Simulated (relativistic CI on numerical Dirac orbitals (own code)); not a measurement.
Line list: Forbidden lines, Sg¹⁵⁺

Method of calculation: Dirac-Coulomb-Breit CI, separate exchange-only KLI orbitals for each configuration, model QED, unscaled Slater integrals (own radial code, finite nucleus).

Configuration list (outside the closed core [Xe] 4f14 5d10): 5f5.6s2.6p6, 5f7.6s2.6p4, 5f6.6s.6p6, 5f7.6s.6p5, 5f4.6s2.6p6.7s, 5f3.6s2.6p6.7s2, 5f4.6s2.6p6.8s. Levels of other configurations are missing.

```tsv
λ vac (nm)	Lower	Upper	Type	A (s⁻¹)	log gf
154.40	5f7.6s2.6p4 10P°_11/2 [1]	5f7.6s2.6p4 8H°_11/2 [29]	M1	1.94e+02	-6.08
164.21	5f7.6s2.6p4 10P°_11/2 [1]	5f7.6s2.6p4 6F°_11/2 [21]	M1	1.18e+02	-6.24
182.29	5f7.6s2.6p4 10P°_11/2 [1]	5f7.6s2.6p4 6I°_11/2 [15]	M1	2.40e+02	-5.84
185.13	5f7.6s2.6p4 8P°_9/2 [2]	5f7.6s2.6p4 6F°_7/2 [22]	M1	4.73e+02	-5.71
187.28	5f7.6s2.6p4 8P°_9/2 [2]	5f7.6s2.6p4 6F°_11/2 [21]	M1	1.87e+02	-5.93
190.13	5f7.6s2.6p4 8P°_9/2 [2]	5f7.6s2.6p4 8H°_7/2 [19]	M1	2.25e+02	-6.01
190.67	5f7.6s2.6p4 10P°_11/2 [1]	5f7.6s2.6p4 6G°_13/2 [14]	M1	1.78e+02	-5.87
198.38	5f7.6s2.6p4 10P°_11/2 [1]	5f7.6s2.6p4 8D°_9/2 [12]	M1	1.75e+03	-4.99
204.97	5f7.6s2.6p4 8P°_9/2 [2]	5f7.6s2.6p4 6H°_9/2 [17]	M1	2.19e+02	-5.86
223.07	5f7.6s2.6p4 8P°_9/2 [2]	5f7.6s2.6p4 8P°_7/2 [13]	M1	2.95e+02	-5.75
258.49	5f7.6s2.6p4 8P°_9/2 [2]	5f7.6s2.6p4 8S°_7/2 [11]	M1	5.13e+02	-5.39
263.84	5f7.6s2.6p4 10P°_11/2 [1]	5f7.6s2.6p4 4G°_9/2 [8]	M1	1.98e+02	-5.68
278.89	5f7.6s2.6p4 6P°_3/2 [4]	5f7.6s2.6p4 4D°_1/2 [23]	M1	1.10e+03	-5.59
288.20	5f7.6s2.6p4 6P°_7/2 [3]	5f7.6s2.6p4 6D°_5/2 [18]	M1	6.62e+02	-5.31
297.76	5f7.6s2.6p4 10P°_11/2 [1]	5f7.6s2.6p4 4G°_11/2 [6]	M1	6.72e+02	-4.97
299.62	5f7.6s2.6p4 6P°_5/2 [5]	5f7.6s2.6p4 6D°_3/2 [31]	M1	9.02e+02	-5.31
328.95	5f7.6s2.6p4 8P°_9/2 [2]	5f7.6s2.6p4 4G°_9/2 [8]	M1	7.19e+02	-4.93
335.25	5f7.6s2.6p4 8P°_9/2 [2]	5f7.6s2.6p4 6P°_7/2 [7]	M1	1.86e+02	-5.60
366.10	5f7.6s2.6p4 4G°_11/2 [6]	5f7.6s2.6p4 6F°_11/2 [21]	M1	4.07e+02	-5.01
389.09	5f7.6s2.6p4 4G°_9/2 [8]	5f7.6s2.6p4 6F°_9/2 [27]	M1	5.98e+02	-4.87
```

Terms are leading LS components. Brackets give the number of a level in order of energy, since labels repeat. The list gives strong lines, with weight on those to low levels, among the lowest 400 of 9763 levels, so that lines to higher ones, which can be the strongest, are missing. Levels whose partners in the same complex of configurations lie outside the list can be far off, and so can their lines. Rates are taken at the computed energies, electric ones in the length gauge.

At this charge energies of transitions that change n are usually good to better than 1 %, and those within a shell (Δn = 0) to a few per cent. Terms inside the open d or f shell come out 10 to 20 % too wide with unscaled integrals. Levels and lines within the n = 5 or 6 shells can be off by up to 10 % or somewhat more, and those that change n by about 2 %, since core polarisation is missing. The computed lowest level isn't the tabulated ground level, which NIST ASD gives as 5f5 6H°5/2.

LS names give the leading component of a level, which can be under half, so a name can repeat, a term be missing and a line seem to break the LS rules.

The calculation behind this needed 31 s of wall time on one thread (processor not recorded).
